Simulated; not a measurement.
All-electron atom: Pa2+ in [Rn] 5f2 6d1. All-electron calculation, Dirac Kohn-Sham, PBE, spin-unpolarised, spherical densities, point nucleus; open shells are shared between the two j in proportion to 2j + 1. Program: a radial shooting solver on a logarithmic mesh with Libxc functionals.

Spin-orbit splittings of the eigenvalues, e(l+1/2) - e(l-1/2), with zeta = 2 splitting/(2l+1) and mean radii in bohr:

\begin{tabular}{lrrrrr}
shell & occ. & splitting (eV) & zeta (eV) & <r> j=l-1/2 & <r> j=l+1/2 \\ \hline
2p & 6 & 3628 & 2418 & 0.04660 & 0.05670 \\
3p & 6 & 833.4 & 555.6 & 0.1406 & 0.1588 \\
3d & 10 & 170.0 & 67.98 & 0.1370 & 0.1424 \\
4p & 6 & 216.0 & 144.0 & 0.3242 & 0.3605 \\
4d & 10 & 39.82 & 15.93 & 0.3579 & 0.3688 \\
4f & 14 & 10.26 & 2.933 & 0.3597 & 0.3651 \\
5p & 6 & 50.24 & 33.49 & 0.7117 & 0.7909 \\
5d & 10 & 7.405 & 2.962 & 0.8915 & 0.9199 \\
5f & 2 & 0.7225 & 0.2064 & 1.525 & 1.569 \\
6p & 6 & 8.222 & 5.481 & 1.691 & 1.916 \\
6d & 1 & 0.6415 & 0.2566 & 2.750 & 2.856 \\
\end{tabular}

Timing: the calculation behind this took 0.24 s (wall time) on one thread (processor not recorded).
